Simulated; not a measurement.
Species: Ts1.25+. Configuration: [Rn] 5f14 6d10 7s2 7p(up 2.25, down 1.5) (fractional occupations, a model configuration). Calculated with a radial shooting solver on a logarithmic mesh with Libxc functionals: scalar-relativistic Kohn-Sham, PBE, spin-polarised, spherical densities, finite nucleus; Fermi nuclear charge, rms radius 6.13 fm (estimated from 0.836 A^(1/3) + 0.57 fm).

Local quantities along the radius. ELF = 1/(1 + alpha^2) is the electron localisation function; alpha = (tau - tau_W)/tau_unif compares the Pauli kinetic energy density with that of the uniform gas (summed over spins); r v_xc is r times the local exchange-correlation potential of spin up (hartree bohr). tau is taken from the large components.

r (bohr),ELF,alpha,r v_xc
0.001103,1.000,0.01917,-0.2440
0.001507,0.999,0.02742,-0.2803
0.002059,0.998,0.04182,-0.3220
0.002836,0.995,0.07024,-0.3681
0.003874,0.984,0.1292,-0.4124
0.005293,0.934,0.2660,-0.4507
0.00723,0.741,0.5911,-0.4789
0.009957,0.416,1.185,-0.4996
0.0136,0.346,1.375,-0.5411
0.01858,0.566,0.8751,-0.6716
0.02559,0.753,0.5727,-0.8150
0.03496,0.666,0.7088,-0.8794
0.04777,0.370,1.305,-0.8781
0.06525,0.490,1.020,-1.037
0.08986,0.692,0.6672,-1.239
0.1228,0.418,1.180,-1.199
0.1677,0.487,1.027,-1.348
0.2291,0.692,0.6671,-1.536
0.3155,0.325,1.442,-1.294
0.4311,0.566,0.8754,-1.478
0.5889,0.581,0.8495,-1.524
0.8046,0.436,1.138,-1.368
1.108,0.563,0.8818,-1.334
1.514,0.496,1.009,-1.197
2.068,0.456,1.091,-1.060
2.848,0.500,1.000,-0.9126
3.891,0.343,1.383,-0.6368
5.315,0.058,4.023,-0.4612
7.261,0.001,28.94,-0.2002

On this mesh the ELF has minima near r = 0.012, 0.056, 0.14, 0.32, 0.80 bohr, which separate the shells, and maxima near 0.026 (0.75), 0.090 (0.69), 0.23 (0.69), 0.51 (0.65), 1.1 (0.56), 2.8 (0.50).

The run behind this took 0.37 s (wall time) on one thread of AMD EPYC 7R43. The host was shared with other jobs.
